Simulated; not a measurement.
One change: `[CH3][GeH]([OH])[F]` becomes `N[CH2][GeH]([OH])[F]`.

PBE0-D4/def2-TZVP geometries, multiplicity 1. Each molecule was computed in one conformer, which needn't be the lowest.

Scalar relativity is left out up to krypton.

```
                                          property  `[CH3][GeH]([OH])[F]`
             LUMO energy (ωB97M-V/def2-TZVPP) / eV                   2.25
size of the dipole moment (ωB97M-V/def2-TZVPP) / D                   1.89
                HOMO energy (PBE0/def2-TZVPP) / eV                  -8.93
           HOMO–LUMO gap (ωB97M-V/def2-TZVPP) / eV                  13.49
               HOMO energy (B3LYP/def2-TZVPP) / eV                  -8.69
  size of the dipole moment (B3LYP/def2-TZVPP) / D                   1.89
```

**Question.** What does the change do to each property? (An estimate is asked.)

**Answer.** Computed: 
```json
{"property": "LUMO energy (ωB97M-V/def2-TZVPP) / eV", "`N[CH2][GeH]([OH])[F]`": "1.97", "shift": "-0.28"}
{"property": "size of the dipole moment (ωB97M-V/def2-TZVPP) / D", "`N[CH2][GeH]([OH])[F]`": "2.56", "shift": "0.67"}
{"property": "HOMO energy (PBE0/def2-TZVPP) / eV", "`N[CH2][GeH]([OH])[F]`": "-7.23", "shift": "1.70"}
{"property": "HOMO–LUMO gap (ωB97M-V/def2-TZVPP) / eV", "`N[CH2][GeH]([OH])[F]`": "11.58", "shift": "-1.91"}
{"property": "HOMO energy (B3LYP/def2-TZVPP) / eV", "`N[CH2][GeH]([OH])[F]`": "-7.01", "shift": "1.68"}
{"property": "size of the dipole moment (B3LYP/def2-TZVPP) / D", "`N[CH2][GeH]([OH])[F]`": "2.57", "shift": "0.68"}
```

With PBE0 the HOMO rises by 1.70 eV and the LUMO falls by 0.21 eV, so the gap narrows by about 1.91 eV. PBE moves the HOMO by 1.58 eV and ωB97M-V by 1.63 eV. Dipoles are sizes alone; their direction can turn.

B3LYP here is the variant with VWN-RPA as its local correlation; programs differ in this.

Positive LUMOs are unbound, so they and the gaps depend on the basis.

Wall-clock times of runs on species here (9 to 11 atoms): PBE0-D4/def2-TZVPP single point (2 runs), 2.2 to 3.4 s each; B97M-V/def2-TZVPP single point, 7.5 s; wB97M-V/def2-TZVPP single point (2 runs), 8.5 to 13 s each; PBE0-D4/def2-TZVP relaxation (2 runs), 28 to 45 s each; PBE0-D4/def2-TZVP vibrational analysis, 86 s. They ran on 4 threads of Arm Neoverse V1. The hosts were shared, so the times are rough. The program was a development build.
